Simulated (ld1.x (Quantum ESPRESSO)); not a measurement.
**Plane-wave convergence, TM potential for Hf (Z = 72)**

Hf, norm-conserving Troullier–Martins (Kleinman–Bylander form), made with ld1.x (Quantum ESPRESSO) 7.5 (PBEsol, scalar-relativistic). Core [Kr] 4d10 4f14, reference 5s2 5p6 5d3 6s1 6p0. Waves: 5s (bound): rc 1.25 bohr; 5p (bound): rc 1.55 bohr; 5d (bound): rc 2.60 bohr. Local part: all-electron potential smoothed inside 2.15 bohr (lloc = -2). Core correction: a·sin(br)/r model core inside 1.00 bohr.

Occupied shells without a wave of their own: 6s. They enter only through the test configuration that unscreens the potential, and ld1.x also counts them in the model core charge.

The pseudo-atom Hamiltonian at the reference potential is diagonalised in spherical Bessel functions j_l(qr) that vanish at 20 bohr, with q² up to the cutoff. All-electron valence levels (Ry): 5s -4.8245, 6s -0.3495, 5p -2.5209, 6p -0.0918, 5d -0.1470.

Task: How do the lowest levels (Ry) of each channel move with the cutoff, and are there ghosts?

Result:

```tsv
cutoff (Ry)	s #1	s #2	p #1	p #2	d #1	f #1	f #2	Σ f·Δε (mRy)
8	-4.2012	-0.3252	-2.1402	-0.0700	-0.0378	0.0978	0.2164	3876.6
21	-4.5471	-0.3355	-2.4775	-0.0880	-0.1452	0.0978	0.2164	828.4
40	-4.7810	-0.3424	-2.5157	-0.0892	-0.1469	0.0978	0.2164	119.4
70	-4.8081	-0.3430	-2.5200	-0.0893	-0.1470	0.0978	0.2164	38.8
110	-4.8227	-0.3433	-2.5208	-0.0893	-0.1470	0.0978	0.2164	4.1
200	-4.8245	-0.3434	-2.5209	-0.0893	-0.1470	0.0978	0.2164	0.2
400	-4.8246	-0.3434	-2.5209	-0.0893	-0.1470	0.0978	0.2164	0.0
```

Result: no extra level below or beside the all-electron valence levels (s, p, d, f tested); 10 mRy is reached at 90 Ry and 1 mRy at 160 Ry.

ld1.x takes every shell without a wave as core, so the model core holds the 6s electrons as well and exchange and correlation see them twice. This cancels in the reference configuration, but the file is broken for other ones, and its errors say nothing about a proper core correction.

Cost: the calculation behind this took 5.3 s on one thread (processor not recorded).
